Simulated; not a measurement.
Cm3+, configuration [Rn] 5f7. All-electron calculation, scalar-relativistic Kohn-Sham, PBEsol, spin-polarised, spherical densities, finite nucleus; open shells are filled with parallel spins first (spin-orbit coupling, left out, can overturn this in heavy ions); Fermi nuclear charge, rms radius 5.8153 fm. Program: a radial shooting solver on a logarithmic mesh with Libxc functionals.

Radial electron density D(r) = 4 pi r^2 rho(r):

r (bohr)   D(r) (e/bohr)   spin D(r)
0.0005211          11.83  -0.0000257
0.0007006          17.55  -0.0000378
0.0009345          25.39  -0.0000541
0.001256           36.48  -0.0000766
0.001676           50.76   -0.000104
0.002253           69.22   -0.000138
0.003029           90.73   -0.000174
0.00404            112.3   -0.000206
0.005432           130.9   -0.000227
0.007245           140.2   -0.000241
0.00974            137.5   -0.000281
0.0131             127.0   -0.000449
0.01747            123.6   -0.000906
0.02348            143.0    -0.00187
0.03132            177.1    -0.00333
0.04211            190.3    -0.00424
0.05661            164.7     0.00434
0.07551            153.1      0.0633
0.1015             181.5       0.300
0.1354             168.1       0.855
0.182              118.8        1.59
0.2448             131.3        1.63
0.3264             119.6       0.522
0.4389             61.60       0.122
0.5854             45.58        2.72
0.787              36.47        6.29
1.058              20.91        6.56
1.411              12.69        4.02
1.897              5.880        1.45
2.531              1.487       0.313
3.402             0.1586      0.0359
4.574           0.006109     0.00211

D(r) has 4 maxima, at r = 0.00785, 0.0398, 0.112, 0.274 bohr, and minima at 0.0161, 0.0703, 0.196 bohr, inside which lie 1.83, 10.79, 30.16 electrons.

Time and hardware: the run behind this needed 0.32 s (wall time) on one thread (processor not recorded).
